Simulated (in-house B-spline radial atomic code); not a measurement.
Successive ionisation energies of plutonium; each step leads to the configuration of the next row (after the last: [Ar] 3d10 4s2 4p4). Dirac energy differences include first-order Breit, QED and recoil terms. NIST's values go from ground level to ground level; the uncertainty of those that are theory runs from under 0.1 % in few-electron ions to several per cent in heavy many-electron ones. Computed with an all-electron radial atomic-structure program (B-spline basis): Dirac-Hartree-Fock, average of the configuration, finite nuclei.

```
  ion      configuration  ionisation energy (eV)  tabulated value (eV)  computed minus tabulated (eV)  highest orbital  largest mean radius (bohr)
Pu53+           [Kr] 4d5                  3173.9                  3146                             28            4d5/2                     0.30864
Pu54+           [Kr] 4d4                  3250.9                  3290                            -39            4d5/2                     0.30736
Pu55+           [Kr] 4d3                       ?                     ?                              ?                ?                           ?
Pu56+           [Kr] 4d2                  3406.6                  3449                            -42            4d5/2                     0.30482
Pu57+           [Kr] 4d1                       ?                     ?                              ?                ?                           ?
Pu58+  [Ar] 3d10 4s2 4p6                  3950.6                  3836                            115            4p3/2                     0.30231
Pu59+  [Ar] 3d10 4s2 4p5                  4029.0                  3911                            118            4p3/2                     0.30087
```

(1) Fill in the row of Pu55+.

(2) Fill in the row of Pu57+.

Where a p, d or f electron is removed, the computed value is a mean over both j, so part of the spin-orbit splitting enters the gap to the tabulated one, beside averaging over terms, missing correlation and the tabulated value's own uncertainty.

Results:

(1) ionisation energy (eV): 3328.4; tabulated value (eV): 3366; computed minus tabulated (eV): -38; highest orbital: 4d5/2; largest mean radius (bohr): 0.30608.

(2) ionisation energy (eV): 3485.4; tabulated value (eV): 3527; computed minus tabulated (eV): -42; highest orbital: 4d5/2; largest mean radius (bohr): 0.30356.

Run times: 8 timed runs behind this needed 0.6 to 1.1 s of wall time each (median 0.69 s), on one thread (processor not recorded).
